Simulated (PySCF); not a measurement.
Dipole response of Pa⁵³⁺ (protactinium, charge +53)

[Kr] 4d2, high-spin 3F determinant. Computed with PySCF 2.14 in an uncontracted even-tempered set (18 s from 7.4 bohr⁻², ratio 2.5; 14 p from 9.7 bohr⁻², ratio 2.5; 8 d from 9.7 bohr⁻², ratio 2.5; 4 f from 39 bohr⁻², ratio 2.7; 3 g from 59 bohr⁻², ratio 2.7), with scalar relativity by spin-free X2C-1e. Coupled (time-dependent) response in atomic units; α is the mean over directions.

| method | mean α (bohr³) | C₆ (like pair) | S(−4) |
| --- | --- | --- | --- |
| UHF | 0.01524 | 0.003177 | 6.455e-05 |

S(−4) is the Cauchy moment in α(ω) = α(0) + S(−4) ω² + …

Spin-orbit coupling is absent.

α(iu) at UHF:

```json
{"u (hartree)": "0", "α(iu) (bohr³)": "0.01524"}
{"u (hartree)": "2.00", "α(iu) (bohr³)": "0.01499"}
{"u (hartree)": "4.00", "α(iu) (bohr³)": "0.01429"}
{"u (hartree)": "8.00", "α(iu) (bohr³)": "0.01211"}
{"u (hartree)": "12.0", "α(iu) (bohr³)": "0.009811"}
{"u (hartree)": "16.0", "α(iu) (bohr³)": "0.007918"}
{"u (hartree)": "20.0", "α(iu) (bohr³)": "0.006487"}
{"u (hartree)": "30.0", "α(iu) (bohr³)": "0.004313"}
{"u (hartree)": "40.0", "α(iu) (bohr³)": "0.003184"}
{"u (hartree)": "60.0", "α(iu) (bohr³)": "0.002068"}
{"u (hartree)": "100", "α(iu) (bohr³)": "0.001179"}
```

For an ion, C₆ is the dispersion term alone; charge-induced terms of lower order in 1/R come first.

Spin-orbit coupling is strong in this species (close to jj coupling), so the high-spin LS determinant is a model state, not a physical level.
